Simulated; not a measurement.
Valence configurations of neutral curium (all share [Rn]). Method: scalar-relativistic Kohn-Sham, BLYP, spin-polarised, spherical densities, point nucleus; open shells are filled with parallel spins first (spin-orbit coupling, left out, can overturn this in heavy ions); computed with a radial shooting solver on a logarithmic mesh with Libxc functionals. Order these by energy: 5f6 6d1 7s2 7p1; 5f7 6d1 7s1 7p1; 5f7 6d1 7s1.5 7p0.5; 5f6 6d2 7s2; 5f7 6d1.5 7s1.5; 5f8 7s2; 5f7 6d1 7s2; 5f7 6d0.5 7s2 7p0.5; 5f5 6d3 7s2; 5f7 6d1 7p2.

Answer. From the lowest, in eV above it: 5f8 7s2 0.000; 5f7 6d1 7s2 0.751; 5f7 6d0.5 7s2 7p0.5 1.435; 5f7 6d1.5 7s1.5 1.586; 5f7 6d1 7s1.5 7p0.5 2.174; 5f7 6d1 7s1 7p1 3.516; 5f7 6d1 7p2 7.529; 5f6 6d2 7s2 7.795; 5f6 6d1 7s2 7p1 10.313; 5f5 6d3 7s2 17.681. NIST lists [Rn] 5f7 6d1 7s2 as the ground configuration; this level of theory puts 5f8 7s2 lower, by 0.751 eV. The energies are those of spherical high-spin densities, not of single terms.

Timing: 10 timed runs behind this took 0.5 to 0.61 s of wall time each (median 0.52 s), on one thread (processor not recorded).
